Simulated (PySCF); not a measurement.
Compound: C5H8BBr.
InChI=1S/C5H8BBr/c1-3-4(6)2-5(3)7/h4-5H,1-2,6H2/t4-,5-/m1/s1

The closed-shell ground state was solved at several levels (PySCF, density fitting, gas phase). One conformer (not necessarily the lowest) at the GFN2-xTB geometry, without solvent, vibrations or thermal averaging. Relativistic effects, spin–orbit coupling among them, are left out although an element past zinc is present.

```
                       level  basis functions  total energy (Eh)  HOMO (eV)  LUMO (eV)  gap (eV)  dipole (D)
               PBE0/pcSseg-1              183         -2793.4012      -7.50      -1.63      5.87        1.50
B3LYP/pcJ-1 (pcSseg-1 on Br)              283         -2794.0550      -7.24      -1.83      5.41        1.42
```

**Question.** Estimate the row for wB97X-D/def2-SVPD, a basis of 225 functions; the other rows only guide the guess.

**Answer.** Total energy -2793.8051 Eh, HOMO -9.34 eV, LUMO 0.22 eV, gap 9.56 eV, dipole 1.69 D.

**Question.** Over all these levels, which gives the widest orbital gap and which the narrowest?

**Answer.** wB97X-D/def2-SVPD (range-separated hybrid) has the widest, 9.56 eV, and B3LYP/pcJ-1 (pcSseg-1 on Br) (global hybrid, 20 % exact exchange) the narrowest, 5.41 eV. Functional and basis both differ between the two, so the spread mixes both effects.

**Question.** How far do the dipole and the HOMO energy spread over the levels?

**Answer.** The dipole runs from 1.42 to 1.69 D (mean 1.54 D) and the HOMO from -9.34 to -7.24 eV.

wB97X-D is run here without its empirical dispersion term; that term would change no orbital, density or response property at a fixed geometry.

Timing: 3 timed runs behind this (inputs of 15 atoms) took 53 s to 2.8 min of wall time each, on one thread of Arm Neoverse N1. For example: PBE0/pcSseg-1 NMR shielding, 53 s; TDDFT wB97X-D/def2-SVPD, 99 s. This isn't a like-for-like benchmark. The hosts were shared with other jobs, which can slow a run.
